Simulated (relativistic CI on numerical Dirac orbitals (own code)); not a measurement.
**Level scheme of Rf⁸¹⁺**

Method of calculation: Dirac-Coulomb-Breit CI, separate exchange-only KLI orbitals for each configuration, a model potential for QED, unscaled Slater integrals (own radial code, finite nucleus).

CI space (outside the closed core [Ne]): 3s²3p⁶3d⁵, 3s²3p⁵3d⁶, 3s²3p⁴3d⁷, 3s3p⁶3d⁶, 3p⁶3d⁷, 3s3p⁵3d⁷, 3s²3p⁶3d⁴4s, 3s²3p⁶3d⁴4p, 3s²3p⁴3d⁶4s, 3s²3p⁵3d⁵4s, 3s²3p⁶3d⁴4f, 3s²3p⁶3d³4s², 3s²3p⁶3d⁴5s, 3p⁶3d⁶4s, 3p⁶3d⁵4s². Levels of other configurations are missing.

The lowest level is 3s²3p⁶3d⁵ ²D5/2, with 29 % of that term; Hund's rules for 3s²3p⁶3d⁵ give ⁶S with J = 5/2, of which the calculation keeps J, while another term leads.

| No. | Configuration | Term | J | E (10³ cm⁻¹) | % | Next component (%) | Lifetime (s) | jj configuration (%) |
| --- | --- | --- | --- | --- | --- | --- | --- | --- |
| 1 | 3s²3p⁶3d⁵ | ²D | 5/2 | 0.0 | 29 | 21 ²F |  | 3d5/2 (100) |
| 2 | 3s²3p⁶3d⁵ | ⁶S | 5/2 | 2688.2 | 27 | 26 ⁴P | 1.89e-09 | 3d3/2^3 3d5/2^2 (99) |
| 3 | 3s²3p⁶3d⁵ | ²H | 11/2 | 2807.2 | 48 | 26 ⁴G |  | 3d3/2^3 3d5/2^2 (100) |
| 4 | 3s²3p⁶3d⁵ | ⁴G | 7/2 | 2813.1 | 29 | 28 ²F | 4.65e-09 | 3d3/2^3 3d5/2^2 (100) |
| 5 | 3s²3p⁶3d⁵ | ⁴D | 3/2 | 2853.6 | 36 | 25 ⁴P | 2.23e-09 | 3d3/2^3 3d5/2^2 (100) |
| 6 | 3s²3p⁶3d⁵ | ²G | 9/2 | 2899.7 | 39 | 23 ⁴F | 6.81e-06 | 3d3/2^3 3d5/2^2 (100) |
| 7 | 3s²3p⁶3d⁵ | ²D | 5/2 | 2962.2 | 44 | 22 ²F | 3.11e-07 | 3d3/2^3 3d5/2^2 (99) |
| 8 | 3s²3p⁶3d⁵ | ²F | 7/2 | 3011.4 | 38 | 38 ²G | 6.88e-08 | 3d3/2^3 3d5/2^2 (100) |
| 9 | 3s²3p⁶3d⁵ | ²S | 1/2 | 3047.9 | 38 | 29 ⁴P | 1.75e-06 | 3d3/2^3 3d5/2^2 (99) |
| 10 | 3s²3p⁶3d⁵ | ²D | 3/2 | 3278.1 | 69 | 14 ⁴F | 5.51e-08 | 3d3/2^3 3d5/2^2 (99) |
| 11 | 3s²3p⁶3d⁵ | ⁶S | 5/2 | 5491.2 | 41 | 26 ⁴G | 1.07e-09 | 3d3/2^2 3d5/2^3 (99) |
| 12 | 3s²3p⁶3d⁵ | ⁴G | 11/2 | 5581.1 | 52 | 48 ²I | 2.72e-09 | 3d3/2^2 3d5/2^3 (100) |
| 13 | 3s²3p⁶3d⁵ | ⁴D | 7/2 | 5599.2 | 52 | 43 ⁴G | 1.82e-09 | 3d3/2^2 3d5/2^3 (100) |
| 14 | 3s²3p⁶3d⁵ | ⁴G | 9/2 | 5614.3 | 66 | 34 ²G | 2.72e-09 | 3d3/2^2 3d5/2^3 (100) |
| 15 | 3s²3p⁶3d⁵ | ²I | 13/2 | 5625.2 | 100 |  | 1.46e-08 | 3d3/2^2 3d5/2^3 (100) |
| 16 | 3s²3p⁶3d⁵ | ⁴D | 1/2 | 5711.6 | 80 | 20 ²S | 1.44e-09 | 3d3/2^2 3d5/2^3 (100) |
| 17 | 3s²3p⁶3d⁵ | ⁴P | 3/2 | 5718.5 | 54 | 36 ⁴F | 1.21e-09 | 3d3/2^2 3d5/2^3 (100) |
| 18 | 3s²3p⁶3d⁵ | ²F | 5/2 | 5720.7 | 43 | 34 ⁴D | 2.05e-09 | 3d3/2^2 3d5/2^3 (100) |
| 19 | 3s²3p⁶3d⁵ | ²H | 9/2 | 5775.8 | 54 | 46 ⁴F | 2.01e-09 | 3d3/2^2 3d5/2^3 (100) |
| 20 | 3s²3p⁶3d⁵ | ²G | 7/2 | 5804.9 | 61 | 35 ²F | 5.80e-09 | 3d3/2^2 3d5/2^3 (100) |
| 21 | 3s²3p⁶3d⁵ | ²D | 3/2 | 5838.8 | 80 | 19 ⁴D | 4.61e-09 | 3d3/2^2 3d5/2^3 (99) |
| 22 | 3s²3p⁶3d⁵ | ⁴F | 5/2 | 5854.5 | 66 | 27 ²D | 1.72e-09 | 3d3/2^2 3d5/2^3 (100) |
| 23 | 3s²3p⁶3d⁵ | ²G | 7/2 | 5922.8 | 50 | 30 ²F | 3.85e-09 | 3d3/2^2 3d5/2^3 (100) |
| 24 | 3s²3p⁶3d⁵ | ⁴P | 1/2 | 5936.3 | 52 | 46 ²P | 2.63e-09 | 3d3/2^2 3d5/2^3 (98) |
| 25 | 3s²3p⁶3d⁵ | ²G | 9/2 | 6037.5 | 82 | 10 ⁴F | 6.96e-09 | 3d3/2^2 3d5/2^3 (100) |
| 26 | 3s²3p⁶3d⁵ | ²P | 3/2 | 6247.6 | 74 | 23 ²D | 6.94e-09 | 3d3/2^2 3d5/2^3 (100) |
| 27 | 3s²3p⁶3d⁵ | ²D | 5/2 | 6309.3 | 83 | 9 ²F | 4.96e-09 | 3d3/2^2 3d5/2^3 (99) |
| 28 | 3s²3p⁵3d⁶ | ⁴G° | 11/2 | 6736.3 | 44 | 24 ⁶F° | 1.67e-11 | 3p3/2^3 3d5/2^2 (99) |
| 29 | 3s²3p⁵3d⁶ | ²D° | 5/2 | 6849.3 | 32 | 22 ⁴P° | 1.38e-11 | 3p3/2^3 3d5/2^2 (99) |
| 30 | 3s²3p⁵3d⁶ | ⁴F° | 9/2 | 6866.5 | 39 | 26 ²G° | 1.56e-11 | 3p3/2^3 3d5/2^2 (99) |

Energies count from the lowest computed level; ° marks odd parity; lifetimes are radiative, by E1, M1, E2, M2 decay to levels of this space only; some are left blank where a channel outside the calculation adds to the decay or the decay crosses a small, uncertain gap. Filled j subshells are mostly left out of the jj labels.

The mean weight of the leading LS term, summed over parents, in these 30 levels is 53 %, and that of the leading jj configuration (from the same eigenvectors) 100 %, so jj coupling describes them better and the LS labels are nominal.

At this charge energies of transitions that change n are usually good to better than 1 %, and those within a shell (Δn = 0) to a few per cent.

LS names give the leading component of a level, which can be under half, so a name can repeat, a term be missing and a line seem to break the LS rules.

Cost: the calculation behind this took 1.1 s on one thread (processor not recorded).
